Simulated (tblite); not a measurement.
Parent: `[CH3:1][CH2:2][CH:3]([CH2:4][CH3:5])[S:6][CH3:7]` with C1–C2–C3–C4 -176°, C2–C3–C4–C5 176°, C2–C3–S6–C7 63°, C6H14S.

Computed geometry: GFN2-xTB, gas phase. One conformer each, not checked by frequencies here.

```
coordinate of the parent    value
                   C1–C2  1.523 Å
                   C2–C3  1.527 Å
                   C3–C4  1.527 Å
                   C4–C5  1.523 Å
                   C3–S6  1.837 Å
                   S6–C7  1.816 Å
                C1–C2–C3   112.8°
                C2–C3–C4   112.1°
                C2–C3–S6   111.9°
                C4–C3–S6   111.9°
                C3–C4–C5   112.8°
                C3–S6–C7   102.9°
```

How does the shared frame change in `[CH3:1][CH2:2][CH:3]([CH2:4][CH3:5])[S:6][S:7][CH3:8]` with C1–C2–C3–C4 -174°, C2–C3–C4–C5 174°, C2–C3–S6–S7 61°, C3–S6–S7–C8 102°, C6H14S2? Atoms pair as C1 = C1, C2 = C2, C3 = C3, C4 = C4, C5 = C5, S6 = S6 (parent first).

```csv
parent,relative,value in the relative,change
C1–C2,C1–C2,1.523 Å,0.000
C2–C3,C2–C3,1.524 Å,-0.003
C3–C4,C3–C4,1.523 Å,-0.004
C4–C5,C4–C5,1.523 Å,0.000
C3–S6,C3–S6,1.847 Å,+0.010
C1–C2–C3,C1–C2–C3,113.0°,+0.2
C2–C3–C4,C2–C3–C4,112.4°,+0.3
C2–C3–S6,C2–C3–S6,110.3°,-1.6
C4–C3–S6,C4–C3–S6,111.3°,-0.6
C3–C4–C5,C3–C4–C5,112.8°,0.0
```

Of the parent's bonds, C3–S6 changes most (+0.010 Å). Bonds of the relative outside the shared frame: S6–S7 2.028, S7–C8 1.827 Å. Point group Cs → C1.

How does the shared frame change in `[CH:1]#[C:2][CH2:3][CH2:4][C@@H:5]([CH2:6][CH3:7])[S:8][CH3:9]` with C2–C3–C4–C5 179°, C3–C4–C5–C6 176°, C4–C5–C6–C7 -173°, C4–C5–S8–C9 -65°, C8H14S? Atoms pair as C1 = C3, C2 = C4, C3 = C5, C4 = C6, C5 = C7, S6 = S8, C7 = C9 (parent first).

```
  parent  relative  value in the relative  change
   C1–C2     C3–C4                1.532 Å  +0.009
   C2–C3     C4–C5                1.526 Å  -0.001
   C3–C4     C5–C6                1.526 Å  -0.001
   C4–C5     C6–C7                1.523 Å   0.000
   C3–S6     C5–S8                1.839 Å  +0.002
   S6–C7     S8–C9                1.815 Å  -0.001
C1–C2–C3  C3–C4–C5                 112.4°    -0.4
C2–C3–C4  C4–C5–C6                 112.2°    +0.1
C2–C3–S6  C4–C5–S8                 111.9°     0.0
C4–C3–S6  C6–C5–S8                 111.9°     0.0
C3–C4–C5  C5–C6–C7                 112.6°    -0.2
C3–S6–C7  C5–S8–C9                 103.1°    +0.2
```

Of the parent's bonds, C1–C2 changes most (+0.009 Å). Bonds of the relative outside the shared frame: C1≡C2 1.197, C2–C3 1.448 Å. Point group Cs → C1.

How does the shared frame change in `[CH3:1][CH2:2][C@H:3]([CH2:4][SiH3:5])[S:6][CH3:7]` with C1–C2–C3–C4 -175°, C2–C3–C4–Si5 74°, C2–C3–S6–C7 64°, C5H14SSi? Atoms pair as C2 = C4, C3 = C3, C4 = C2, C5 = C1, S6 = S6, C7 = C7 (parent first).

```tsv
parent	relative	value in the relative	change
C2–C3	C4–C3	1.520 Å	-0.007
C3–C4	C3–C2	1.523 Å	-0.004
C4–C5	C2–C1	1.523 Å	0.000
C3–S6	C3–S6	1.846 Å	+0.009
S6–C7	S6–C7	1.816 Å	0.000
C2–C3–C4	C4–C3–C2	113.1°	+1.0
C2–C3–S6	C4–C3–S6	111.0°	-0.9
C4–C3–S6	C2–C3–S6	111.6°	-0.3
C3–C4–C5	C3–C2–C1	112.7°	-0.1
C3–S6–C7	C3–S6–C7	102.8°	-0.1
```

Of the parent's bonds, C3–S6 changes most (+0.009 Å). Bonds of the relative outside the shared frame: C4–Si5 1.906 Å. Point group Cs → C1.

Cost: 4 timed runs behind this (GFN2-xTB geometry optimisation; inputs of 21 to 23 atoms) needed 0.29 to 0.66 s of wall time each, on one thread of Arm Neoverse V2. The hosts were shared with other jobs.
